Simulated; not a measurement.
Isomers of C$_{3}$H$_{7}$BO, relaxed with PBE0-D4/def2-TZVP; electronic energies, one conformer each and not always the lowest. Functionals use def2-TZVPP; CBS adds triple-zeta CCSD(T) − MP2 to the MP2 limit of def2-TZVPP and def2-QZVPP.

(1) Order them by energy at frozen-core CCSD(T)/CBS, lowest first. (Best estimate.)
A. `B/C(O)=C/C`
B. `CC1CB1O`
C. `BCC1CO1`
D. `CB(C)C=O`
E. `CB1OC1C`
F. `BCC(C)=O`
G. `BC1(O)CC1`
H. `CBC(C)=O`

(2) How do B3LYP-D4, PBE-D4, B3LYP, B2PLYP place them (kJ/mol, against `CB1OC1C`)? (Best estimate.)

## Answers

(1) E (0.0 kJ/mol), B (10.4 kJ/mol), D (63.2 kJ/mol), H (79.7 kJ/mol), F (94.3 kJ/mol), A (123.0 kJ/mol), G (180.8 kJ/mol), C (219.8 kJ/mol).

(2) The program gave:
```
      isomer  B3LYP-D4  PBE-D4  B3LYP  B2PLYP
 `BC1(O)CC1`     190.6   175.6  195.4   190.9
  `CB(C)C=O`      54.0    65.6   55.7    59.8
  `BCC(C)=O`      88.1   102.4   91.1    92.9
`B/C(O)=C/C`     115.3   126.6  117.9   123.0
  `CBC(C)=O`      68.2    75.7   69.2    73.7
   `CC1CB1O`      13.3    14.0   14.9    14.4
   `BCC1CO1`     222.4   224.4  223.9   224.1
```

B3LYP here is the variant with VWN-RPA as its local correlation; programs differ in this.

Wall-clock times of runs on species here (12 atoms): PBE-D4/def2-TZVPP single point (8 runs), 2.3 to 8.5 s each; CCSD(T)/def2-TZVPP single point (8 runs), 2 to 3.8 min each. They ran on 4 threads of various Arm Neoverse and Intel Xeon processors (where recorded). Some hosts were shared, and the program was a development build.
